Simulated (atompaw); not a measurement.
## Pa: PAW (atompaw) pseudisation with PBE, scalar-relativistic reference atom.

```
Element                 : Pa
Generator               : atompaw 4.2.0.5
Type                    : PAW
Functional              : PBE
Relativity              : scalar-relativistic
Frozen core             : [Rn]
Valence charge          : 5
Reference configuration : 5f2 6d1.5 7s1.5 7p0
Partial waves           : 7s (bound): rc 3.00 bohr; 7s channel at 2.05 Ry: rc 3.00 bohr; 7p (bound, empty): rc 3.00 bohr; 7p channel at 1.95 Ry: rc 3.00 bohr; 6d (bound): rc 3.00 bohr; 6d channel at 2.15 Ry: rc 3.00 bohr; 5f (bound): rc 3.00 bohr; 5f channel at 4.7 Ry: rc 3.00 bohr
Local potential         : vpsmatchnc scheme with l = 4 at 0 Ry, radius 2.25 bohr
Core correction         : smooth core density matched at 2.90 bohr
Augmentation charge     : sinc compensation charge, radius 2.95 bohr; PAW radius 3.00 bohr; waves and projectors: custom polynom gramschmidtortho
```

Estimate the cutoffs (Ry, on a coarse ladder) from which the occupation-weighted sum of valence levels, in a spherical-Bessel basis at the reference potential, stays within 10 and 1 mRy of its value at 400 Ry.

12 Ry and 21 Ry.

Does the potential have ghost states?

Ghost states, extra bound levels that the all-electron valence spectrum of the same l lacks: s at -72.1 eV, s at -53.7 eV, p at -22.9 eV. A true bound ghost makes a file unfit for plane-wave use.

Is the overlap operator S = 1 + Σ q|β⟩⟨β| positive definite (Bessel basis up to 400 Ry)?

Yes: its lowest eigenvalue is 0.21 (s channel).

Which valence shell sets the plane-wave cutoff?

5f: its level needs 18 Ry to come within 1 mRy, against 8 Ry for 6d.

Timing: the atompaw run behind this took 12 s of wall time on one thread (processor not recorded).
